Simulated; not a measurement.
The numbers below are computed, except where a source is named.
Fractional charge and spin in the 6d shell of roentgenium: the spin-up occupation runs from 4 to 5 and the spin-down occupation from 4 to 5; the fullest corner is Rg, [Rn] 5f14 7s(up 0.5, down 0.5) 6d(up 5, down 5). Code: a radial shooting solver on a logarithmic mesh with Libxc functionals. Model: scalar-relativistic Kohn-Sham, SCAN, spin-polarised, spherical densities, finite nucleus; meta-GGA in the generalised Kohn-Sham scheme; Fermi nuclear charge, rms radius of each element as measured or else 0.836 A^(1/3) + 0.57 fm. Energy (eV) minus the two flat planes that join the four corners (they meet along the diagonal where the two added fractions sum to one electron); zero is where a piecewise linear energy would lie.

down \ up       4    4.25     4.5    4.75       5
4           0.000  -1.012  -1.343  -0.997   0.000
4.25       -1.012  -1.305  -0.922   0.114  -0.907
4.5        -1.343  -0.922   0.151  -0.831  -1.194
4.75       -0.997   0.114  -0.831  -1.157  -0.885
5           0.000  -0.907  -1.194  -0.885   0.000

Corners above the fullest one (they belong to Rg+ and the next ion): (up 5, down 4) 11.245 eV, (up 4, down 5) 11.245 eV, (up 4, down 4) 33.268 eV. With half an added electron in each spin the energy lies 0.151 eV from the planes, and with half an added electron in spin up alone -1.343 eV. The planes are only a guide here: the flat-plane condition holds for ground states with one frontier orbital, while this shell is degenerate and averaged over m.

Timing: 15 timed runs behind this took 0.41 to 6 s of wall time each (median 0.44 s), on one thread (processor not recorded).
